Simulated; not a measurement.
Numerical settings for the curium ion Cm2+, [Rn] 5f8. Method: Dirac Kohn-Sham, PBE, spin-unpolarised, spherical densities, point nucleus; open shells are shared between the two j in proportion to 2j + 1; computed with a radial shooting solver on a logarithmic mesh with Libxc functionals. The defaults (mesh step 0.008 in ln r, mesh end at 40 bohr or more with all orbitals vanishing there, Anderson mixing 0.5 over 9 steps, residual threshold near 1e-9 with the energy settled to 1e-9 hartree or 1e-11 of itself, here a cap of 93 iterations) give E = -31365.817 hartree and 5f7/2 at -16.113 eV in 15 iterations. Run on one thread of a shared host, so times are rough (Arm Neoverse N1): 0.3 s of CPU time, 0.3 s wall, 15 iterations on 2587 mesh points. Changes against that run (0 stands for a change within the tolerance of the run):

setting                     iterations         converged  E (mhartree)  e(5f7/2) (meV)  CPU (s)
mesh step in ln r 0.12               4                no      diverged               -     0.02
mesh step in ln r 0.08               2                no      diverged               -     0.08
mesh step in ln r 0.003             15               yes             0               0     0.74
mesh end (bohr) 2                   13  level above zero      +1.3e+04       +5.09e+04     0.19
mesh end (bohr) 1                   14  level above zero     +3.79e+05       +5.11e+05     0.19
residual threshold 0.01              9               yes       +0.0158           -50.4     0.22
residual threshold 1e-13            25               yes             0               0      0.4
mixing 1                            14               yes             0               0     0.28
linear mixing, mixing 0.05          93                no       +0.0569           -78.4      1.4
linear mixing, mixing 0.8           93                no      +1.3e+04       -9.71e+04      2.8
mixing history 3                    20               yes             0               0     0.34
iteration cap 2                      2                no     +4.59e+03       -2.34e+04     0.06

Settled on a wrong energy, with an occupied level pushed above zero by the early mesh end: mesh end (bohr) 2 (+13 hartree); mesh end (bohr) 1 (+379 hartree). Apart from these: no run marked as converged misses the energy by more than 1 mhartree. A mesh that ends early acts as a hard wall.
